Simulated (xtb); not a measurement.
xtb was given this input, a singlet run of B-trichloroborazine at the geometry of its triplet, where one chlorine is bent far out of the ring plane (not the singlet's relaxed structure):
```
$ xtb mol.xyz --gfn 2 --chrg 0 --uhf 0 --json

# file mol.xyz
12

Cl    -1.10649196    -1.84293719    -1.64771566
B     -0.95953359    -1.46119950     0.26215245
N     -1.56305259    -0.11276765     0.40979466
B     -0.81681400     1.07137412     0.39637990
Cl    -1.58329854     2.62309703     0.55450241
N      0.60918933     0.98761877     0.32062072
B      1.29129520    -0.25970843     0.28710138
Cl     3.02849275    -0.32241355     0.32126765
N      0.53610941    -1.44407671     0.30613104
H     -2.56746590    -0.05596115     0.49105826
H      1.14733329     1.84103989     0.36335792
H      1.01173361    -2.33451739     0.28466587
```

Question: What does this run give for the total energy, dipole moment, HOMO-LUMO gap, partial charges in atom order?

Answer: 
```
Quantity                                                                                                                                        Value
-----------------------------  ----------------------------------------------------------------------------------------------------------------------
total energy                                                                                                                            -27.878186 Ha
dipole moment                                                                                                                                  3.54 D
HOMO-LUMO gap                                                                                                                                 2.21 eV
partial charges in atom order  Cl1 -0.28, B2 0.40, N3 -0.32, B4 0.39, Cl5 -0.27, N6 -0.32, B7 0.39, Cl8 -0.27, N9 -0.32, H10 0.20, H11 0.20, H12 0.20
```
